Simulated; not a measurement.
Reactions of C2H7AlBF, SMILES `CC(F)[BH][AlH2]`.

Program: an electronic-structure code. Geometries: PBE0-D4/def2-TZVP. ΔE: electronic, gas phase. CCSD(T)/CBS adds triple-zeta CCSD(T) − MP2 to the extrapolated MP2 energy (def2 sets, frozen cores). This one scheme is used for every species, atoms too. DFT in def2-TZVPP. No spin–orbit coupling; open shells (•) take unrestricted orbitals. Spin–orbit coupling would lower the free atoms: a little for Al, B, C, F. For Br outer-core shells are correlated without core-valence functions, so the limit isn't a true one: a few kJ/mol of doubt a bond, and 10 to 20 or more in all where bonds break to atoms. Scalar relativity is left out up to krypton. Each species was taken in one conformer, which may not be the lowest. Close contacts that the SMILES don't draw, and that count in the energies: Al···F 2.07 Å in `CC(F)[BH][AlH2]`.

```tsv
reaction	B2PLYP (kcal/mol)	CCSD(T)/CBS(def2) (kcal/mol)
`CC(F)[BH][AlH2]` + `C=C=C[SiH3]` → `C=C=[C]([AlH2])[SiH3]` + `BC(C)F`	-11.5	-10.1
`CC(F)[BH][AlH2]` + HBr → `[AlH2][Br]` + `BC(C)F`	-42.1	-40.7
`CC(F)[BH][AlH2]` + H₂ → `BC(C)F` + `[AlH3]`	-6.3	-3.8
`CC(F)[BH][AlH2]` + silanol → `[AlH2][BH]O[SiH3]` + `CCF`	-27.2	-25.2
`CC(F)[BH][AlH2]` → Al• + B• + 2 C• + F• + 7 H•	978.9	987.6
`CC(F)[BH][AlH2]` + H₂ → `CC[BH][AlH2]` + H–F	-16.9	-18.0
`CC(F)[BH][AlH2]` + CH₄ → `CBC(C)F` + `[AlH3]`	-2.4	-1.2
`CC(F)[BH][AlH2]` + H₂ → `[BH2][AlH2]` + `CCF`	-0.8	1.3
`CC(F)[BH][AlH2]` + `NCF` → `FC[NH][AlH2]` + `BC(C)F`	-24.2	-22.5
`CC(F)[BH][AlH2]` → `FBC[CH2][AlH2]`	-53.3	-52.7
```

Largest T1 diagnostic: 0.018, for Al•.

Wall-clock times of runs on species here (2 to 13 atoms): PBE0-D4/def2-TZVPP single point (19 runs), 0.05 to 4.1 s each; PBE0-D4/def2-TZVP relaxation (19 runs), 0.15 s to 2.3 min each; CCSD(T)/def2-TZVPP single point (19 runs), 0.1 s to 9.8 min each; PBE0-D4/def2-TZVP vibrational analysis (16 runs), 0.15 s to 3.8 min each. They ran on 2 to 4 threads of various AMD EPYC, Arm Neoverse and Intel Xeon processors (where recorded). Some hosts were shared, and the program was a development build.
